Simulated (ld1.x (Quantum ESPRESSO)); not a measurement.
LDA (PZ) ultrasoft dataset for Ga (Z = 31), scalar-relativistic all-electron reference.

```json
{"Element": "Ga (Z = 31)", "Generator": "ld1.x (Quantum ESPRESSO) 7.5", "Type": "ultrasoft", "Functional": "LDA (PZ)", "Relativity": "scalar-relativistic", "Frozen core": "[Ar] 3d10", "Valence charge": "3", "Reference configuration": "4s2 4p1", "Partial waves": "4s (bound): rcut 1.35, rcutus 1.85 bohr; 4s channel at 0.75 Ry: rcut 1.35, rcutus 1.85 bohr; 4p (bound): rcut 2.00, rcutus 2.50 bohr; 4p channel at 1 Ry: rcut 2.00, rcutus 2.50 bohr; 4d channel at 0.2 Ry: rcut 2.05, rcutus 2.25 bohr; 4d channel at 0.55 Ry: rcut 2.05, rcutus 2.25 bohr", "Local potential": "all-electron potential smoothed inside 2.20 bohr (lloc = -1)", "Core correction": "none", "Augmentation charge": "PSQ, inside the norm-conserving radii"}
```

All-electron outer shells of the reference configuration (LDA (PZ), scalar-relativistic, ld1.x):

```tsv
shell	level (eV)	outermost node (bohr)	outermost maximum (bohr)
3p	-98.65	0.24	0.56
3d	-19.40	–	0.53
4s	-9.17	0.81	1.87
4p	-2.74	0.87	2.53
```

**Question.** Does the generator finish with these settings?

**Answer.** Yes, a potential is produced and its reference levels are reproduced.

**Question.** Estimate the cutoffs (Ry, on a coarse ladder) from which the occupation-weighted sum of valence levels, in a spherical-Bessel basis at the reference potential, stays within 10 and 1 mRy of its value at 400 Ry.

**Answer.** 8 Ry and 12 Ry.

**Question.** What does a ghost test show?

**Answer.** Ghost state, extra bound levels that the all-electron valence spectrum of the same l lacks: d at -20.1 eV. A true bound ghost makes a file unfit for plane-wave use.

**Question.** Is the overlap operator S = 1 + Σ q|β⟩⟨β| positive definite (Bessel basis up to 400 Ry)?

**Answer.** Yes: its lowest eigenvalue is 0.42 (s channel).

**Question.** Which valence shell sets the plane-wave cutoff?

**Answer.** 4s: its level needs 10 Ry to come within 1 mRy, against 8 Ry for 4p.

**Question.** Tests: 4s2 4p0; 4s1 4p0; 4s2 4p0.5; 4s1 4p1; 4s2 4p1.3; 4s0 4p3; 4s1 4p2. Which has the largest error in its energy relative to the reference configuration, and how large is it?

**Answer.** 4s0 4p3, with +127 meV (all-electron minus pseudo) on +13.54 eV.

Timing: the run behind this took 2.1 s of wall time on one thread (processor not recorded).
